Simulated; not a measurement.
Question: All-electron atom: the mendelevium ion Md59+ in [Kr] 4d6 (the NIST ground configuration). All-electron calculation, Dirac Kohn-Sham, LDA (Slater exchange, Perdew-Wang correlation), spin-unpolarised, spherical densities, finite nucleus; open shells are shared between the two j in proportion to 2j + 1; Fermi nuclear charge, rms radius 5.89 fm (estimated from 0.836 A^(1/3) + 0.57 fm). Program: a radial shooting solver on a logarithmic mesh with Libxc functionals. Some entries of the table are withheld. Estimate them.

orbital  occ.  eigenvalue (hartree)  <r> (bohr)
1s1/2       2             -5475.153     0.01182
2s1/2       2             -1159.055         (1)
2p1/2       2                   (2)         (3)
2p3/2       4                   (4)         (5)
3s1/2       2             -387.9126      0.1263
3p1/2       2                   (6)      0.1177
3p3/2       4                   (7)      0.1374
3d3/2       4                   (8)      0.1177
3d5/2       6                   (9)      0.1233
4s1/2       2             -178.0931      0.2562
4p1/2       2             -171.4827        (10)
4p3/2       4             -153.4248        (11)
4d3/2     2.4             -143.4092      0.2674
4d5/2     3.6             -139.9117      0.2752

Answer: 
(1) 2s1/2 <r> (bohr): 0.04866
(2) 2p1/2 eigenvalue (hartree): -1127.408
(3) 2p1/2 <r> (bohr): 0.03877
(4) 2p3/2 eigenvalue (hartree): -901.1635
(5) 2p3/2 <r> (bohr): 0.05028
(6) 3p1/2 eigenvalue (hartree): -373.3969
(7) 3p3/2 eigenvalue (hartree): -318.7359
(8) 3d3/2 eigenvalue (hartree): -296.3563
(9) 3d5/2 eigenvalue (hartree): -285.8465
(10) 4p1/2 <r> (bohr): 0.2509
(11) 4p3/2 <r> (bohr): 0.2806

Time and hardware: the run behind this took 0.1 s of wall time on one thread (processor not recorded).
